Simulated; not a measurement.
Kinetic energies: the exact non-interacting value of the Kohn-Sham orbitals and orbital-free approximations, in hartree. Species: P3+ [Ne] 3s2; Rb4+ [Ar] 3d10 4s2 4p3; Al3+ [Ne]; Si2+ [Ne] 3s2; Og [Rn] 5f14 6d10 7s2 7p6. Calculated with a radial shooting solver on a logarithmic mesh with Libxc functionals: non-relativistic Kohn-Sham, PBE, spin-polarised, spherical densities, point nucleus. Every spin shell is full or empty, so the densities are truly spherical. Functionals are evaluated on that one density, not self-consistently.

| functional | P3+ | Rb4+ | Al3+ | Si2+ | Og |
|---|---|---|---|---|---|
| exact | 338.490 | 2933.74 | 239.918 | 287.939 | 46322.7 |
| Thomas-Fermi | 313.33 | 2762.7 | 221.49 | 266.17 | 44434 |
| von Weizsacker | 211.70 | 1351.0 | 156.72 | 183.04 | 14386 |
| TF + vW/9 | 336.86 | 2912.9 | 238.90 | 286.51 | 46032 |
| TF + vW/5 | 355.67 | 3032.9 | 252.83 | 302.78 | 47311 |
| LC94 | 339.13 | 2935.1 | 240.38 | 288.42 | 46336 |
| APBEK | 339.58 | 2937.2 | 240.68 | 288.80 | 46340 |
| Thakkar | 338.52 | 2919.6 | 240.06 | 287.96 | 45910 |
| Pearson | 332.94 | 2902.8 | 235.61 | 282.97 | 45979 |
| LKT | 446.17 | 3568.7 | 320.88 | 381.35 | 52693 |
| DePristo-Kress | 338.72 | 2931.6 | 240.22 | 288.02 | 46223 |

Timing: 5 timed runs behind this took 0.08 to 0.3 s of wall time each (median 0.11 s), on one thread (processor not recorded).
